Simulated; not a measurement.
A set of 12 reactions (group exchange), with CCSD(T)/CBS values in kJ/mol:

| reaction | ΔE |
| --- | --- |
| `F[SiH]([GaH2])[SeH]` + `[CH3][InH][Cl]` → `[CH3][In]([Cl])[SeH]` + `F[SiH2][GaH2]` | -41.0 |
| `OCCCCCCO` + CH₄ → `CCCO` + `CCCCO` | 7.0 |
| `[SiH3][GeH2][SiH2]Cl` + CH₄ → `[CH3][GeH2][SiH2]Cl` + SiH₄ | 41.6 |
| `F[SiH2]CBr` + `[CH3][Al]([NH2])[Br]` → `[CH3][Al]([NH2])[SiH2]F` + `BrCBr` | 249.0 |
| `OCCCCCCO` + `CCCCCCC` → `CCCCCCCCCCO` + `CCCO` | 2.1 |
| `[InH2][BH]C1=CC1` + `C[Se][GeH3]` → `C[Se][GeH2][BH][InH2]` + `C1=CC1` | 30.8 |
| `[InH2][BH]C1=CC1` + CH₄ → `C[BH][InH2]` + `C1=CC1` | 82.1 |
| `[SiH3][SiH2]B[SeH]` + `C#CCS` → `C#CC[SeH]` + `[SiH3][SiH2]BS` | -10.9 |
| `CC(C)(C)C[Si](F)(F)F` + `CC` → `CCCC(C)(C)C` + `F[SiH](F)F` | 46.6 |
| `[OH][Ga]([Cl])[O][SiH3]` + `[CH3][GeH2][F]` → `[CH3][GeH]([F])[SiH3]` + `[OH][Ga]([OH])[Cl]` | 85.8 |
| `F[SiH]([GaH2])[SeH]` + `[CH3][AlH][SiH3]` → `[CH3][AlH][SiH2][GaH2]` + `F[SiH2][SeH]` | -19.1 |
| `[OH][GeH2][B](O)Cl` + `[SiH3]S` → `[OH][GeH2][SiH2]S` + `OBCl` | -27.4 |

Program: an electronic-structure code. Geometries: PBE0-D4/def2-TZVP. ΔE: electronic, gas phase. CCSD(T)/CBS adds triple-zeta CCSD(T) − MP2 to the extrapolated MP2 energy (def2 sets, frozen cores). This one scheme is used for every species. DFT in def2-TZVPP. B3LYP here is the variant with VWN-RPA as its local correlation; programs differ in this. Elements past krypton have def2 core potentials. For Br, Ga, Ge, In, Se outer-core shells are correlated without core-valence functions, which leaves a few kJ/mol of doubt a bond. Scalar relativity is left out up to krypton. Each species was taken in one conformer, which may not be the lowest. Close contacts that the SMILES don't draw, and that count in the energies: In···Se 2.97 Å in `C[Se][GeH2][BH][InH2]`.

(1) Give the mean, mean absolute and largest difference (level minus CCSD(T)/CBS, kJ/mol) for: PBE-D4, PBE0-D4, ωB97M-V, r2SCAN, PBE0, B3LYP, MP2/def2-TZVPP, CCSD/def2-TZVPP, CCSD(T)/def2-TZVPP, HF/def2-QZVPP, SCS-MP2/def2-QZVPP, HF/CBS(def2), MP2/CBS(def2), CCSD/CBS(def2). (Best estimate.)

The largest T1 diagnostic in the set is 0.016, for `[SiH3][SiH2]BS` (customary mark 0.02).

CCSD(T)/CBS is a level of theory with its own doubt, and the functionals carry their triple-zeta basis error, so these figures describe this set and don't rank the functionals.

Results:

(1) The program gave:
| level | mean | mean absolute | largest |
| --- | --- | --- | --- |
| PBE-D4 | -0.5 | 10.4 | -28.6 |
| PBE0-D4 | 0.1 | 6.5 | -14.9 |
| ωB97M-V | 1.6 | 4.0 | 14.0 |
| r2SCAN | 2.9 | 6.0 | 20.3 |
| PBE0 | -0.2 | 7.4 | 18.1 |
| B3LYP | -0.7 | 7.0 | 19.4 |
| MP2/def2-TZVPP | 2.9 | 6.0 | 21.9 |
| CCSD/def2-TZVPP | -1.0 | 2.9 | -11.8 |
| CCSD(T)/def2-TZVPP | -0.2 | 2.1 | 7.8 |
| HF/def2-QZVPP | -1.0 | 13.1 | -45.4 |
| SCS-MP2/def2-QZVPP | 1.2 | 4.4 | 13.4 |
| HF/CBS(def2) | -1.0 | 13.2 | -45.3 |
| MP2/CBS(def2) | 3.1 | 4.9 | 16.5 |
| CCSD/CBS(def2) | -0.8 | 2.4 | -10.8 |

Wall times of runs on species here (5 to 33 atoms): PBE-D4/def2-TZVPP single point (41 runs), 0.3 to 12 s each on 2 to 10 threads, plus one NVIDIA H100 GPU for 6 of the runs; B97M-V/def2-TZVPP single point (36 runs), 0.8 to 13 s each on 2 to 10 threads, plus one NVIDIA H100 GPU for 6 of the runs; wB97M-V/def2-TZVPP single point (41 runs), 0.9 to 18 s each on 2 to 10 threads, plus one NVIDIA H100 GPU for 6 of the runs; PBE0-D4/def2-TZVP relaxation (41 runs), 0.85 s to 3.5 min each on 2 to 10 threads, plus one NVIDIA H100 GPU for 7 of the runs; CCSD(T)/def2-TZVPP single point (41 runs), 0.55 s to 16 min each on 2 to 10 threads, plus one NVIDIA H100 GPU for 8 of the runs; CCSD(T)/def2-QZVPP single point (4 runs), 4.8 s to 4.8 min each on 2 threads. They ran on various AMD EPYC, Arm Neoverse and Intel Xeon processors (where recorded). Some hosts and some GPUs were shared with other jobs. The program was a development build.
